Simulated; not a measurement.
Reactions of C2H6ClInSi, SMILES `C=[C]([SiH3])[InH][Cl]`.

Gas-phase electronic energies from the program, PBE0-D4/def2-TZVP geometries. CCSD(T)/CBS is the MP2 limit (def2-TZVPP, def2-QZVPP) plus CCSD(T) − MP2 in def2-TZVPP, frozen cores. This one scheme is used for every species, atoms too. For atomizations the MP2-based limit and the directly extrapolated one differ by several kJ/mol either way, and by 10 to 25 for some Ge, Se and Sn compounds, so smaller differences from it don't rank the levels. DFT in def2-TZVPP. Open shells (•) are unrestricted, without spin–orbit coupling. Spin–orbit coupling would lower the free atoms: a little for C, Cl, Si; strongly for In. Elements past krypton have def2 core potentials. Bonds to In are less sure, by a few kJ/mol each and by 10 to 20 or more in all where they break to atoms, as the def2 sets lack core-valence functions. Each species was taken in one conformer, which may not be the lowest.

| reaction | CCSD(T)/CBS(def2) (kJ/mol) |
| --- | --- |
| `C=[C]([SiH3])[InH][Cl]` + `[NH2][AlH2]` → `C=C([SiH3])[NH][AlH2]` + `[Cl][InH2]` | 54 |
| `C=[C]([SiH3])[InH][Cl]` + `[SiH3]CC=S` → `[SiH3][SiH2]CC=S` + `C=[CH][InH][Cl]` | ? |
| `C=[C]([SiH3])[InH][Cl]` + `NBF` → `FBN[SiH3]` + `C=[CH][InH][Cl]` | -34 |
| `C=[C]([SiH3])[InH][Cl]` → 2 C• + Cl• + 6 H• + In• + Si• | 3608 |
| `C=[C]([SiH3])[InH][Cl]` + `N=C=O` → `O=C=[N][InH][Cl]` + `C=C[SiH3]` | -66 |
| `C=[C]([SiH3])[InH][Cl]` + H₂ → `C=[C]([SiH3])[InH2]` + HCl | 123 |
| `C=[C]([SiH3])[InH][Cl]` + `N=CS` → `[SiH3]/N=C\S` + `C=[CH][InH][Cl]` | ? |
| `C=[C]([SiH3])[InH][Cl]` + H₂ → `C=[CH][InH][Cl]` + SiH₄ | -12 |

Fill in the missing values. (Estimate.)

The calculation gave: `C=[C]([SiH3])[InH][Cl]` + `[SiH3]CC=S` → `[SiH3][SiH2]CC=S` + `C=[CH][InH][Cl]`: +4.0 kJ/mol; `C=[C]([SiH3])[InH][Cl]` + `N=CS` → `[SiH3]/N=C\S` + `C=[CH][InH][Cl]`: -28.7 kJ/mol.

Largest T1 diagnostic: 0.018, for `N=C=O`.

Wall-clock times of runs on species here (2 to 13 atoms): PBE0-D4/def2-TZVPP single point (18 runs), 0.05 to 6.5 s each on 2 to 4 threads; CCSD(T)/def2-TZVPP single point (18 runs), 0.1 s to 6 min each on 2 to 4 threads, plus one NVIDIA H100 GPU for one of the runs; PBE0-D4/def2-TZVP relaxation (18 runs), 0.15 to 79 s each on 2 to 4 threads; PBE0-D4/def2-TZVP vibrational analysis (14 runs), 0.15 s to 3.3 min each on 2 to 4 threads. They ran on various AMD EPYC, Arm Neoverse and Intel Xeon processors (where recorded). Some hosts and some GPUs were shared, so the times are rough. The program was a development build.
